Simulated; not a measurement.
Consider the redistribution: `[SiH3][GaH][Cl]` + `BB(C)CCl` → `BB(C)C[SiH3]` + `[Cl][GaH][Cl]`.

Calculated with an electronic-structure code (gas phase, PBE0-D4/def2-TZVP geometries, no zero-point term in ΔE). CCSD(T)/CBS is the MP2 limit (def2-TZVPP, def2-QZVPP) plus CCSD(T) − MP2 in def2-TZVPP, frozen cores. Functionals use def2-TZVPP. For Ga outer-core shells are correlated without core-valence functions, which leaves a few kJ/mol of doubt a bond. Scalar relativity is left out up to krypton. Each species was taken in one conformer, which may not be the lowest.

Question: Is it downhill or uphill in electronic energy at CCSD(T)/CBS, and by how much? (Best estimate.)

Answer: the program gave: Downhill: ΔE = -171.9 kJ/mol.

Question: What do these levels give: B2PLYP, r2SCAN, PBE0, HF/def2-TZVPP, HF/CBS(def2), CCSD/CBS(def2)? (An estimate is asked.)

Answer: the program gave: B2PLYP -172.0, r2SCAN -170.4, PBE0 -163.1, HF/def2-TZVPP -184.8, HF/CBS(def2) -185.3, CCSD/CBS(def2) -173.0 kJ/mol.

Largest T1 diagnostic among the species: 0.013.

From PBE to PBE0 (25 % exact exchange), in def2-TZVPP and without D4, ΔE moves by −9.9 kJ/mol.

Wall times of runs on species here (4 to 15 atoms): PBE0-D4/def2-TZVPP single point (4 runs), 1.9 to 3.7 s each; PBE0-D4/def2-TZVP vibrational analysis (3 runs), 53 s to 3.1 min each. They ran on 2 to 4 threads of various AMD EPYC and Intel Xeon processors (where recorded). Some hosts were shared with other jobs. The program was a development build.
